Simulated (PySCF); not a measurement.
Compound: C₂H₅GeNO.
SMILES: `C=N[C](=O)[GeH3]`

Torsions of this conformer, `[CH2:1]=[N:2][C:3](=[O:4])[GeH3:5]`: C1–N2–C3–O4 -101°.

The closed-shell ground state was solved at several levels (PySCF, density fitting, gas phase). The structure is a single GFN2-xTB conformer in the gas phase; no vibrational or solvent corrections. Relativistic effects, spin–orbit coupling among them, are left out although an element past zinc is present.

```tsv
level	basis functions	total energy (Eh)	HOMO (eV)	LUMO (eV)	gap (eV)	dipole (D)
B3LYP/pcJ-1 (pcSseg-1 on Ge)	199	-2285.9886	-6.84	-1.89	4.95	3.77
wB97X-D/def2-SVPD	161	-2285.7323	-8.97	0.09	9.06	3.98
```

(1) Estimate the row for PBE0/pcSseg-1, a basis of 134 functions; the other rows only guide the guess.

(2) Over all these levels, which gives the widest orbital gap and which the narrowest?

(3) How far do the dipole and the HOMO energy spread over the levels?

Answers

(1) Total energy -2285.4028 Eh, HOMO -7.07 eV, LUMO -1.65 eV, gap 5.42 eV, dipole 3.81 D.

(2) wB97X-D/def2-SVPD (range-separated hybrid) has the widest, 9.06 eV, and B3LYP/pcJ-1 (pcSseg-1 on Ge) (global hybrid, 20 % exact exchange) the narrowest, 4.95 eV. Functional and basis both differ between the two, so the spread mixes both effects.

(3) The dipole runs from 3.77 to 3.98 D (mean 3.85 D) and the HOMO from -8.97 to -6.84 eV.

The pairwise dispersion term of wB97X-D wasn't added to the energies; at a given geometry it leaves orbitals and properties as they are.

Run times: 3 timed runs behind this (inputs of 10 atoms) took 30 to 47 s of wall time each, on one thread of Arm Neoverse N1. For example: PBE0/pcSseg-1 NMR shielding, 30 s; TDDFT wB97X-D/def2-SVPD, 38 s. The times give a sense of scale, and aren't a controlled comparison. The hosts were shared with other jobs, which can slow a run.
